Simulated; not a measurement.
Pa69+, configuration [Ne] 3s2 3p5.75 3d4 4d0.25 (fractional occupations, a model configuration). Method: scalar-relativistic Kohn-Sham, SCAN, spin-polarised, spherical densities, finite nucleus; open shells are filled with parallel spins first (spin-orbit coupling, left out, can overturn this in heavy ions); meta-GGA in the generalised Kohn-Sham scheme; Fermi nuclear charge, rms radius 5.6995 fm; computed with a radial shooting solver on a logarithmic mesh with Libxc functionals.

Radial electron density D(r) = 4 pi r^2 rho(r):

```
   r/bohr * D(r) (the largest magnitude, 167, reaches the edge; | marks zero)
0.0009887 |      *
 0.001257 |        *
 0.001585 |           *
 0.001999 |               *
 0.002521 |                    *
 0.003205 |                         *
 0.004042 |                               *
 0.005097 |                                    *
 0.006479 |                                        *
 0.008171 |                                          *
  0.01031 |                                         *
   0.0131 |                                       *
  0.01652 |                                     *
  0.02083 |                                     *
  0.02628 |                                           *
   0.0334 |                                                   *
  0.04212 |                                                      *
  0.05312 |                                                *
  0.06753 |                                    *
  0.08517 |                             *
   0.1074 |                               *
   0.1365 |                                *
   0.1722 |                     *
   0.2172 |        *
   0.2739 | *
   0.3482 *
   0.4391 *
   0.5537 *
   0.7039 *
```

D(r) has 3 maxima, at r = 0.00871, 0.0411, 0.123 bohr, and minima at 0.0179, 0.0879 bohr, inside which lie 1.87, 10.94 electrons.

The calculation behind this took 0.14 s of wall time on one thread (processor not recorded).
